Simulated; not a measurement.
Redistribution: Si(CH3)3F + C2H9NSi → Si(CH3)3(NH2) + C2H7FSi

Species: Si(CH3)3F, singlet; C2H9NSi `CC[SiH2]N`, singlet; Si(CH3)3(NH2), singlet; C2H7FSi `CC[SiH2]F`, singlet. The partners trade F for NH2; both sit on Si, so the bond types are kept.

Shapes, held fixed at every level: PBE0-D4/def2-TZVP. Flexible molecules stand in one conformer, not always the lowest. Programs: an electronic-structure code. The zero-point and thermal change to 298 K, harmonic and unscaled (PBE0-D4/def2-TZVP), is +0.2 kJ/mol.

```csv
level,kind,ΔH(298 K) (kJ/mol),less CCSD(T)/CBS estimate
SPW92/def2-TZVPP,LDA,+13.1,+4.0
B3LYP-D4/def2-TZVPP,global hybrid,+10.0,+0.9
BHLYP-D4/def2-TZVPP,global hybrid,+10.3,+1.2
wB97M-V/def2-TZVPP,range-separated hybrid,+10.8,+1.7
CCSD(T)/def2-TZVPP,coupled cluster or CI,+9.4,+0.3
CCSD/def2-TZVPP,coupled cluster or CI,+9.8,+0.7
CCSD(T)/CBS estimate,coupled cluster or CI,+9.1,0.0
```

The highest level, CCSD(T)/CBS estimate, gives ΔH(298 K) = +9.1 kJ/mol; the levels span +9.1 to +13.1. The column of differences is taken from that level and isn't an error. No measured value is set beside it here. The CBS estimate extrapolates MP2 from def2-TZVPP and def2-QZVPP and adds CCSD(T) − MP2 in the triple-zeta set, cores frozen.

Time and hardware: 24 of the runs behind this (inputs of 11 to 16 atoms) needed 1.1 s to 4.2 min of wall time each (median 6.8 s), on 2 to 8 threads of various AMD EPYC and Arm Neoverse processors (where recorded), plus one NVIDIA H100 GPU for 2 of the runs. Some hosts and some GPUs were shared, and the program was a development build.
